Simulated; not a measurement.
Polarisability of the radium ion Ra3+, [Hg] 6p5, at imaginary frequency. Calculated with a radial shooting solver on a logarithmic mesh with Libxc functionals: non-relativistic Kohn-Sham, LB94 model potential, spin-polarised, spherical densities, point nucleus; open shells are filled with parallel spins first (spin-orbit coupling, left out, can overturn this in heavy ions); relativity is left out, which matters for an element this heavy. Response by self-consistent Sternheimer equations with the Hartree and adiabatic LDA kernel.

w (hartree)  alpha1(iw) (bohr^3)
0.00266                    11.54
0.0143                     11.53
0.0360                     11.51
0.0697                     11.45
0.118                      11.30
0.186                      10.96
0.280                      10.31
0.413                      9.207
0.605                      7.570
0.892                      5.576
1.35                       3.642
2.12                       2.124
3.59                       1.078
6.94                      0.4174
17.5                      0.1001

Static values: alpha1 = 11.54 bohr^3 (1.710 angstrom^3; uncoupled 20.33). C6 = 89.92, triple-dipole C9 = 738.1 atomic units. One-pole (London) frequency 4 C6 / (3 alpha1^2) = 0.901 hartree, against 1.630 for minus the highest occupied eigenvalue.

Cost: the run behind this took 1.6 s of wall time on one thread (processor not recorded).
